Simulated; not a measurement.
`C[O][Ta](=[O])([OH])[OH]`, 11 atoms. The species carries charge 0 and has multiplicity 1. Correlated methods include outer-core shells of Ta, which these sets cover unevenly. Ta: def2 effective core potential. All runs use 4 threads of an Arm Neoverse V2 on a shared host. Correlated methods freeze the cores.

(1) Give the basis size and wall time and peak host memory of each of these runs. RHF-MP2/def2-QZVPP energy; RHF-CCSD(T)/def2-TZVPP energy; RKS PBE0-D4/def2-TZVP relaxation (8 steps); RKS ωB97X-V/def2-TZVPP energy; RKS PBE0-D4/def2-TZVP frequencies; RKS PBE0-D4/def2-SVP energy; direct RPA on PBE orbitals/def2-TZVPP energy; RKS PBE0-D4/def2-QZVPP energy; RKS BHLYP-D4/def2-TZVPP energy; RKS HSE06 (plane-wave form)-D4/def2-TZVPP energy; RKS r2SCAN0-D4/def2-TZVPP energy; RKS ωB97M-V/def2-QZVPP energy. (Estimate.)

## Answers

(1) The calculation gave: Other jobs shared the machine, so times are rough.

```csv
level,job,functions,wall time,peak host memory (GiB)
RKS PBE0-D4/def2-SVP,energy,127,1.6 s,0.3
RKS HSE06 (plane-wave form)-D4/def2-TZVPP,energy,281,4.4 s,0.79
RKS BHLYP-D4/def2-TZVPP,energy,281,4.4 s,0.78
RKS r2SCAN0-D4/def2-TZVPP,energy,281,7 s,0.78
RKS PBE0-D4/def2-QZVPP,energy,516,11 s,1.9
direct RPA on PBE orbitals/def2-TZVPP,energy,281,11 s,0.84
RKS ωB97X-V/def2-TZVPP,energy,281,12 s,0.92
RKS ωB97M-V/def2-QZVPP,energy,516,27 s,2.3
RHF-MP2/def2-QZVPP,energy,516,31 s,3.3
RKS PBE0-D4/def2-TZVP,relaxation (8 steps),225,39 s,0.62
RKS PBE0-D4/def2-TZVP,frequencies,225,3.6 min,0.64
RHF-CCSD(T)/def2-TZVPP,energy,281,13 min,9.5
```
